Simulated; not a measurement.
The numbers below are computed, except where a source is named.
Md5+, 96 electrons, occupied as [Hg] 5f11 6p5 (not the ground configuration). Level of theory: scalar-relativistic Kohn-Sham, r2SCAN, spin-polarised, spherical densities, finite nucleus; open shells are filled with parallel spins first (spin-orbit coupling, left out, can overturn this in heavy ions); meta-GGA in the generalised Kohn-Sham scheme; Fermi nuclear charge, rms radius 5.89 fm (estimated from 0.836 A^(1/3) + 0.57 fm) (a radial shooting solver on a logarithmic mesh with Libxc functionals).

Unscreened Slater integrals over Kohn-Sham orbitals (cm^-1). They are taken over the spin-up orbitals.

integral    value
F0(5f,5f)  203130
F2(5f,5f)  102290
F4(5f,5f)   67332
F6(5f,5f)   49647
F0(5f,6p)  156030
F2(5f,6p)   67520
G2(5f,6p)   39836
G4(5f,6p)   30375
F0(5f,6s)  178670
G3(5f,6s)   52774
F0(6p,6p)  136470
F2(6p,6p)   75349
F0(6p,6s)  148080
G1(6p,6s)   91858
F0(6s,6s)  165210

Derived for the open shells (J is the average intra-shell exchange parameter used in DFT+U). 5f: F4/F2 = 0.658, F6/F2 = 0.485, J = (286 F2 + 195 F4 + 250 F6)/6435 = 8515 cm^-1. 6p: J = F2/5 = 15070 cm^-1.

Timing: the run behind this took 0.63 s on one thread (processor not recorded).
